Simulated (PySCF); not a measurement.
# How the method moves the HOMO and LUMO of `C[SiH2][AsH]C`

Species: C₂H₉AsSi.
Numbering: `[CH3:1][SiH2:2][AsH:3][CH3:4]` (hydrogens: H5, H6, H7 on C1; H8, H9 on Si2; H10 on As3; H11, H12, H13 on C4)

Structure used (PBE0-D3(BJ)/def2-SVP), in Å, numbered top down from 1:
```xyz
13
C2H9AsSi angstrom
C     -1.9082    0.5819   -0.5866
Si    -0.8553   -0.9257   -0.1814
As     1.2677   -0.6761   -1.2029
C      1.9612    0.6636    0.0830
H     -1.4535    1.4971   -0.1770
H     -2.9186    0.4841   -0.1609
H     -2.0029    0.7034   -1.6765
H     -0.7228   -1.0717    1.3051
H     -1.4937   -2.1687   -0.7190
H      1.8347   -1.8980   -0.4841
H      3.0467    0.7610   -0.0597
H      1.7540    0.3984    1.1285
H      1.4965    1.6345   -0.1407
```

Basis pcSseg-1 throughout (PySCF), one geometry. Isolated species at its PBE0-D3(BJ)/def2-SVP geometry (one conformer only). The calculation is non-relativistic, for arsenic too.

How do the orbital energies, the gap and the dipole change with the method?

| method | kind | HOMO (eV) | LUMO (eV) | gap (eV) | μ (D) | SCF cycles |
| --- | --- | --- | --- | --- | --- | --- |
| BLYP | GGA | -5.68 | -0.36 | 5.32 | 1.06 | 13 |
| B97-D | GGA | -5.82 | -0.38 | 5.44 | 1.12 | 12 |
| PBE | GGA | -5.85 | -0.47 | 5.38 | 1.13 | 12 |
| OPBE | GGA | -5.85 | -0.30 | 5.55 | 1.19 | 12 |
| KT3 | GGA | -5.91 | -0.54 | 5.37 | 1.05 | 12 |
| KT2 | GGA | -5.91 | -0.62 | 5.30 | 1.10 | 12 |
| LDA | LDA | -5.95 | -0.62 | 5.32 | 1.16 | 13 |
| BP86 | GGA | -5.96 | -0.52 | 5.43 | 1.15 | 12 |
| B97-2 | global hybrid | -6.68 | 0.34 | 7.02 | 1.15 | 11 |
| B3LYP | global hybrid | -6.69 | 0.13 | 6.82 | 1.07 | 11 |
| PBE0 | global hybrid | -6.91 | 0.35 | 7.26 | 1.16 | 11 |
| mPW1PW91 | global hybrid | -6.94 | 0.36 | 7.29 | 1.16 | 11 |
| BHandHLYP | global hybrid | -7.82 | 1.18 | 9.01 | 1.09 | 10 |
| CAM-B3LYP | range-separated hybrid | -8.13 | 1.36 | 9.48 | 1.07 | 10 |
| wB97X-D | range-separated hybrid | -8.67 | 2.11 | 10.78 | 1.14 | 11 |
| HF | Hartree–Fock | -9.25 | 3.39 | 12.64 | 1.19 | 10 |
| LC-wPBE | range-separated hybrid | -9.44 | 2.54 | 11.98 | 1.17 | 11 |

The HOMO spans 3.75 eV, from BLYP down to LC-wPBE, and the gap runs from 5.30 eV (KT2) to 12.64 eV (HF). Over the methods BLYP (0 %), B97-D (0 %), PBE (0 %), OPBE (0 %), KT3 (0 %), KT2 (0 %), LDA (0 %), BP86 (0 %), B97-2 (21 %), B3LYP (20 %), PBE0 (25 %), mPW1PW91 (25 %), BHandHLYP (50 %), HF (100 %), a straight line through the gap against the share of exact exchange rises by 0.73 eV for each 10 % (correlation coefficient 0.999). The dipole ranges from 1.05 D (KT3) to 1.19 D (HF). This basis has no diffuse functions.

Time and hardware: 17 timed runs behind this (inputs of 13 atoms) took 5.8 to 18 s of wall time each (median 12 s), on one thread of AMD EPYC 9R45 or Arm Neoverse V1. For example: BHandHLYP/pcSseg-1 NMR shielding, 5.8 s; mPW1PW91/pcSseg-1 NMR shielding, 6.1 s; CAM-B3LYP/pcSseg-1 NMR shielding, 8.5 s; B97-D/pcSseg-1 NMR shielding, 17 s; BP86/pcSseg-1 NMR shielding, 17 s; BLYP/pcSseg-1 NMR shielding, 18 s. The times give a sense of scale, and aren't a controlled comparison. The hosts were shared with other jobs, which can slow a run.
